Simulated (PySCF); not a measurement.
Ga(Cp) (C5H5Ga), SMILES [Ga+].c1cc[cH-]c1 (of its parts, which are bonded in the computed structure), neutral, multiplicity 1. Heavy atoms are numbered as in [Ga+:1].[cH:2]1[cH:3][cH:4][cH-:5][cH:6]1. Hydrogens are named by the atom that carries them.

Coordinates come from a TPSSh-D3(BJ)/def2-SVP optimisation. The isomer is the one that the SMILES or the coordinates give; other isomers of the formula were not compared.

All values below come from ωB97X/def2-TZVP in PySCF.

Atomic charges (e), one atom of each kind:

```
atom     Mulliken    IAO  Löwdin
-------  --------  -----  ------
Ga1          0.25   0.25    0.24
C2 (CH)     -0.19  -0.21   -0.19
H on C2      0.14   0.16    0.14
```
